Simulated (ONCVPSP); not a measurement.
Am: excitation energies, all-electron against ONCV

* Element: americium
* Generator: ONCVPSP 4.0.1
* Type: optimised norm-conserving Vanderbilt (ONCV)
* Functional: PBE
* Relativity: scalar-relativistic
* Frozen core: [Xe] 4f14 5d10 5f6
* Valence charge: 11
* Reference configuration: 6s2 6p6 6d1 7s1.75 7p0.25
* Partial waves: 6s+7s: rc 2.20 bohr, ncon 4, nbas 7, qcut 6.3 1/bohr, 2 projectors; 6p+7p: rc 3.20 bohr, ncon 4, nbas 7, qcut 5 1/bohr, 2 projectors; 6d: rc 2.20 bohr, ncon 4, nbas 9, qcut 8.5 1/bohr, local
* Local potential: the d channel
* Core correction: Teter function, fcfact 2, rcfact 1.55

Energies are relative to the spin-unpolarised reference configuration 6s2 6p6 6d1 7s1.75 7p0.25; without spin polarisation the order of configurations can differ from experiment.

Task: Give the all-electron excitation energy and the error of the potential for: 6s2 6p6 6d1 7s2 7p0; 6s2 6p6 6d1 7s1 7p0; 6s2 6p6 6d1 7s0 7p0; 6s2 6p6 6d1 7s0 7p2.

Result:

| valence configuration | charge | ΔE all-electron (eV) | error AE − PS (meV) |
| --- | --- | --- | --- |
| 6s2 6p6 6d1 7s2 7p0 | 0 | -0.840 | +0.5 |
| 6s2 6p6 6d1 7s1 7p0 | +1 | 6.193 | -1.4 |
| 6s2 6p6 6d1 7s0 7p0 | +2 | 18.836 | -9.5 |
| 6s2 6p6 6d1 7s0 7p2 | 0 | 6.304 | -3.7 |

Levels in the configuration 6s2 6p6 6d1 7s0 7p2:

```json
{"level": "6s", "all-electron (eV)": "-57.004", "pseudo (eV)": "-57.153"}
{"level": "6p", "all-electron (eV)": "-28.266", "pseudo (eV)": "-28.367"}
{"level": "6d", "all-electron (eV)": "-4.293", "pseudo (eV)": "-4.321"}
{"level": "7p", "all-electron (eV)": "-2.374", "pseudo (eV)": "-2.379"}
```

The ONCVPSP run behind this took 5.7 s (wall time) on one thread (processor not recorded).
